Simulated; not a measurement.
Consider the atomization: `C=[CH][SnH][Cl]`• → 2 C• + Cl• + 4 H• + Sn•.

Computed with an electronic-structure code on PBE0-D4/def2-TZVP structures; ΔE is electronic, products minus reactants. CCSD(T)/CBS adds triple-zeta CCSD(T) − MP2 to the extrapolated MP2 energy (def2 sets, frozen cores). This one scheme is used for every species, atoms too. DFT in def2-TZVPP. No spin–orbit coupling; open shells (•) take unrestricted orbitals. Spin–orbit coupling would lower the free atoms: a little for C, Cl; strongly for Sn. def2 core potentials past Kr. Bonds to Sn are less sure, by a few kJ/mol each and by 10 to 20 or more in all where they break to atoms, as the def2 sets lack core-valence functions. Each species was taken in one conformer, which may not be the lowest.

| level | ΔE (eV) |
| --- | --- |
| PBE-D4 | 28.64 |
| r2SCANh-D4 | 27.99 |

(1) What does CCSD(T)/CBS give? (Best estimate.)

Largest T1 diagnostic among the species: 0.019.

## Answers

(1) The calculation gave: +28.05 eV. The listed levels differ from it by 0.59, -0.06 eV.

The D4 term adds +0.33 eV with B3LYP and +0.17 eV with PBE0; it sums over pairs of atoms, weighted by their polarisabilities, and B3LYP, whose exchange is more repulsive, gets the larger term. In def2-TZVPP, CCSD(T) changes the Hartree–Fock value by +6.82 eV (the triples alone add +0.50 eV) and MP2 changes it by +7.02 eV; breaking electron pairs costs correlation energy, which Hartree–Fock lacks.

B3LYP here is the variant with VWN-RPA as its local correlation; programs differ in this.

For atomizations the MP2-based limit and the directly extrapolated one differ by several kJ/mol either way, and by 10 to 25 for some Ge, Se and Sn compounds, so smaller differences from it don't rank the levels.

Wall-clock times of runs on species here (8 atoms): PBE-D4/def2-TZVPP single point, 3 s; PBE0-D4/def2-TZVPP single point, 4.7 s; r2SCANh-D4/def2-TZVPP single point, 7.5 s; PBE0-D4/def2-TZVP relaxation, 30 s; PBE0-D4/def2-TZVP vibrational analysis, 96 s; CCSD(T)/def2-TZVPP single point, 5.4 min. They ran on 4 threads of Arm Neoverse V2. The hosts were shared, and the program was a development build.
